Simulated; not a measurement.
Cartesian coordinates in Å:
```
C 0.337 -0.571 2.225
S 0.732 0.533 0.863
C -0.285 -0.175 -0.436
Si -0.096 0.798 -2.035
H 0.911 -0.232 3.088
H 0.622 -1.599 1.993
H -0.726 -0.528 2.469
H -1.340 -0.162 -0.142
H 0.003 -1.215 -0.621
H -0.949 0.167 -3.077
H 1.319 0.779 -2.488
H -0.528 2.205 -1.838
```

Charge 0, multiplicity 1.

**Question.** List the B3LYP/def2-TZVPP orbital energies in eV (the Gaussian-basis code of the program). (An estimate is asked.)

**Answer.** The program gave: Occupied: -2417.71, -1798.87, -277.44, -277.35, -215.67, -160.26, -160.15, -159.98, -143.43, -98.74, -98.73, -98.73, -21.90, -19.34, -16.44, -14.34, -12.31, -11.94, -11.43, -11.33, -9.48, -9.35, -9.00, -8.51, -6.17. Lowest empty: 0.20, 0.56, 1.00, 1.31, 1.45, 1.89, 2.13, 2.32.

B3LYP here is the variant with VWN-RPA as its local correlation; programs differ in this.
